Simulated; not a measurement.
Reactions of Cl2FH3SSi2 (`F[SiH](Cl)S[SiH2]Cl`).

Program: an electronic-structure code. Geometries: PBE0-D4/def2-TZVP. ΔE: electronic, gas phase. CCSD(T)/CBS adds triple-zeta CCSD(T) − MP2 to the extrapolated MP2 energy (def2 sets, frozen cores). def2 core potentials past Kr. For Ge, In outer-core shells are correlated without core-valence functions, which leaves a few kJ/mol of doubt a bond. Scalar relativity is left out up to krypton. One conformer a species, not always the lowest.

**Question.** Order these by ΔE at CCSD(T)/CBS, lowest first. (An estimate is asked.)
A. `F[SiH](Cl)S[SiH2]Cl` + `[OH][GeH3]` → `F[SiH](Cl)[O][GeH3]` + `S[SiH2]Cl`
B. `F[SiH](Cl)S[SiH2]Cl` + `CO[SiH2][NH][GeH3]` → `F[SiH](Cl)[NH][GeH3]` + `CO[SiH2]S[SiH2]Cl`
C. `F[SiH](Cl)S[SiH2]Cl` + `C[SiH](O)F` → `O[SiH](F)[SiH2]Cl` + `CS[SiH](F)Cl`
D. `F[SiH](Cl)S[SiH2]Cl` + `BN[SiH](C)Cl` → `BN[SiH2]Cl` + `C[Si@@H](Cl)S[Si@@H](F)Cl`
E. `F[SiH](Cl)S[SiH2]Cl` + `[CH3][GeH]([OH])[F]` → `[OH][GeH]([F])[SiH2]Cl` + `CS[SiH](F)Cl`
F. `F[SiH](Cl)S[SiH2]Cl` + `[F][In]([Cl])[O][SiH3]` → `F[SiH](F)S[SiH2]Cl` + `[SiH3][O][In]([Cl])[Cl]`
G. `F[SiH](Cl)S[SiH2]Cl` + `[OH][Al]([SH])[Cl]` → `F[Si](Cl)(Cl)S[SiH2]Cl` + `[OH][AlH][SH]`
H. `F[SiH](Cl)S[SiH2]Cl` + `[F][GeH2][SH]` → `F[SiH2]S[SiH2]Cl` + `[F][GeH]([SH])[Cl]`

**Answer.** F (-112.1 kJ/mol), A (-76.8 kJ/mol), B (-20.5 kJ/mol), D (-5.7 kJ/mol), H (+24.1 kJ/mol), G (+66.6 kJ/mol), E (+115.4 kJ/mol), C (+139.3 kJ/mol).

Largest T1 diagnostic: 0.015, for `[F][In]([Cl])[O][SiH3]`.

Wall times of runs on species here (6 to 14 atoms): PBE0-D4/def2-TZVP relaxation (24 runs), 2.2 s to 2.7 min each on 2 to 4 threads, plus one NVIDIA H100 GPU for 6 of the runs; PBE0-D4/def2-TZVP vibrational analysis (15 runs), 11 s to 2.8 min each on 2 to 4 threads. They ran on various AMD EPYC, Arm Neoverse and Intel Xeon processors (where recorded). Some hosts and some GPUs were shared, and the program was a development build.
